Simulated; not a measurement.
All-electron atom: the protactinium ion Pa+ in [Rn] 5f2 6d1 7p1 (not the ground configuration).

Calculated with a radial shooting solver on a logarithmic mesh with Libxc functionals: Dirac Kohn-Sham, BLYP, spin-unpolarised, spherical densities, finite nucleus; open shells are shared between the two j in proportion to 2j + 1; Fermi nuclear charge, rms radius 5.6995 fm.

Energy parts (eV):
part                       energy
total                  -742524.87
kinetic                 902939.97
electron-nucleus      -1909668.42
Hartree                 276991.73
exchange-correlation    -12788.14

Orbitals (lengths in bohr, moments of r in powers of bohr; r(max) is where P^2 peaks):
[
 {"orbital": "1s1/2", "occ.": "2", "eigenvalue (eV)": "-112645.2", "<r>": "0.01388", "<1/r>": "120.1", "r(max)": "0.008290", "<r^4>": "2.080e-07", "small-component weight": "1.24e-01"},
 {"orbital": "2s1/2", "occ.": "2", "eigenvalue (eV)": "-20957.90", "<r>": "0.05750", "<1/r>": "30.30", "r(max)": "0.04938", "<r^4>": "0.00002838", "small-component weight": "2.92e-02"},
 {"orbital": "2p1/2", "occ.": "2", "eigenvalue (eV)": "-20222.48", "<r>": "0.04660", "<1/r>": "30.28", "r(max)": "0.03532", "<r^4>": "0.00001625", "small-component weight": "2.94e-02"},
 {"orbital": "2p3/2", "occ.": "4", "eigenvalue (eV)": "-16596.61", "<r>": "0.05669", "<1/r>": "22.50", "r(max)": "0.04412", "<r^4>": "0.00003016", "small-component weight": "2.49e-02"},
 {"orbital": "3s1/2", "occ.": "2", "eigenvalue (eV)": "-5274.794", "<r>": "0.1496", "<1/r>": "11.04", "r(max)": "0.1393", "<r^4>": "0.001010", "small-component weight": "1.00e-02"},
 {"orbital": "3p1/2", "occ.": "2", "eigenvalue (eV)": "-4935.997", "<r>": "0.1406", "<1/r>": "10.96", "r(max)": "0.1290", "<r^4>": "0.0008570", "small-component weight": "9.97e-03"},
 {"orbital": "3p3/2", "occ.": "4", "eigenvalue (eV)": "-4103.111", "<r>": "0.1588", "<1/r>": "8.903", "r(max)": "0.1465", "<r^4>": "0.001345", "small-component weight": "8.66e-03"},
 {"orbital": "3d3/2", "occ.": "4", "eigenvalue (eV)": "-3556.718", "<r>": "0.1370", "<1/r>": "8.806", "r(max)": "0.1127", "<r^4>": "0.0008544", "small-component weight": "8.56e-03"},
 {"orbital": "3d5/2", "occ.": "6", "eigenvalue (eV)": "-3386.692", "<r>": "0.1424", "<1/r>": "8.387", "r(max)": "0.1174", "<r^4>": "0.0009728", "small-component weight": "8.23e-03"},
 {"orbital": "4s1/2", "occ.": "2", "eigenvalue (eV)": "-1338.391", "<r>": "0.3258", "<1/r>": "4.731", "r(max)": "0.3103", "<r^4>": "0.02066", "small-component weight": "3.61e-03"},
 {"orbital": "4p1/2", "occ.": "2", "eigenvalue (eV)": "-1185.426", "<r>": "0.3242", "<1/r>": "4.624", "r(max)": "0.3062", "<r^4>": "0.02108", "small-component weight": "3.51e-03"},
 {"orbital": "4p3/2", "occ.": "4", "eigenvalue (eV)": "-969.5165", "<r>": "0.3605", "<1/r>": "3.916", "r(max)": "0.3404", "<r^4>": "0.03184", "small-component weight": "3.01e-03"},
 {"orbital": "4d3/2", "occ.": "4", "eigenvalue (eV)": "-723.1760", "<r>": "0.3579", "<1/r>": "3.735", "r(max)": "0.3284", "<r^4>": "0.03372", "small-component weight": "2.80e-03"},
 {"orbital": "4d5/2", "occ.": "6", "eigenvalue (eV)": "-683.3389", "<r>": "0.3689", "<1/r>": "3.587", "r(max)": "0.3382", "<r^4>": "0.03783", "small-component weight": "2.68e-03"},
 {"orbital": "4f5/2", "occ.": "6", "eigenvalue (eV)": "-359.8761", "<r>": "0.3597", "<1/r>": "3.315", "r(max)": "0.2887", "<r^4>": "0.04150", "small-component weight": "2.34e-03"},
 {"orbital": "4f7/2", "occ.": "8", "eigenvalue (eV)": "-349.6082", "<r>": "0.3652", "<1/r>": "3.260", "r(max)": "0.2930", "<r^4>": "0.04390", "small-component weight": "2.29e-03"},
 {"orbital": "5s1/2", "occ.": "2", "eigenvalue (eV)": "-299.8014", "<r>": "0.6829", "<1/r>": "2.089", "r(max)": "0.6475", "<r^4>": "0.3820", "small-component weight": "1.14e-03"},
 {"orbital": "5p1/2", "occ.": "2", "eigenvalue (eV)": "-240.8552", "<r>": "0.7115", "<1/r>": "1.978", "r(max)": "0.6670", "<r^4>": "0.4626", "small-component weight": "1.05e-03"},
 {"orbital": "5p3/2", "occ.": "4", "eigenvalue (eV)": "-190.5551", "<r>": "0.7909", "<1/r>": "1.717", "r(max)": "0.7389", "<r^4>": "0.7063", "small-component weight": "8.82e-04"},
 {"orbital": "5d3/2", "occ.": "4", "eigenvalue (eV)": "-103.9698", "<r>": "0.8916", "<1/r>": "1.491", "r(max)": "0.8026", "<r^4>": "1.238", "small-component weight": "6.92e-04"},
 {"orbital": "5d5/2", "occ.": "6", "eigenvalue (eV)": "-96.5553", "<r>": "0.9201", "<1/r>": "1.437", "r(max)": "0.8265", "<r^4>": "1.408", "small-component weight": "6.55e-04"},
 {"orbital": "6s1/2", "occ.": "2", "eigenvalue (eV)": "-52.3624", "<r>": "1.512", "<1/r>": "0.8791", "r(max)": "1.386", "<r^4>": "9.357", "small-component weight": "2.76e-04"},
 {"orbital": "6p1/2", "occ.": "2", "eigenvalue (eV)": "-35.4844", "<r>": "1.693", "<1/r>": "0.7767", "r(max)": "1.516", "<r^4>": "15.37", "small-component weight": "2.19e-04"},
 {"orbital": "6p3/2", "occ.": "4", "eigenvalue (eV)": "-27.2690", "<r>": "1.926", "<1/r>": "0.6693", "r(max)": "1.709", "<r^4>": "26.01", "small-component weight": "1.70e-04"},
 {"orbital": "5f5/2", "occ.": "0.857143", "eigenvalue (eV)": "-9.5405", "<r>": "1.549", "<1/r>": "0.8730", "r(max)": "1.104", "<r^4>": "21.25", "small-component weight": "2.64e-04"},
 {"orbital": "6d3/2", "occ.": "0.4", "eigenvalue (eV)": "-8.9911", "<r>": "2.897", "<1/r>": "0.4402", "r(max)": "2.341", "<r^4>": "160.5", "small-component weight": "7.30e-05"},
 {"orbital": "5f7/2", "occ.": "1.14286", "eigenvalue (eV)": "-8.8281", "<r>": "1.600", "<1/r>": "0.8479", "r(max)": "1.127", "<r^4>": "24.95", "small-component weight": "2.51e-04"},
 {"orbital": "6d5/2", "occ.": "0.6", "eigenvalue (eV)": "-8.4197", "<r>": "3.029", "<1/r>": "0.4199", "r(max)": "2.444", "<r^4>": "191.7", "small-component weight": "6.65e-05"},
 {"orbital": "7p1/2", "occ.": "0.333333", "eigenvalue (eV)": "-6.5837", "<r>": "4.606", "<1/r>": "0.2714", "r(max)": "4.064", "<r^4>": "836.6", "small-component weight": "2.99e-05"},
 {"orbital": "7p3/2", "occ.": "0.666667", "eigenvalue (eV)": "-5.6366", "<r>": "5.168", "<1/r>": "0.2406", "r(max)": "4.610", "<r^4>": "1304", "small-component weight": "2.42e-05"}
]

The highest occupied level is 7p3/2 at -5.637 eV. Summed over all electrons, <r^2> = 92.20 bohr^2, which gives a Langevin (diamagnetic) susceptibility term of -73 x 10^-6 cm^3/mol.

Run time: the calculation behind this needed 0.25 s of wall time on one thread (processor not recorded).
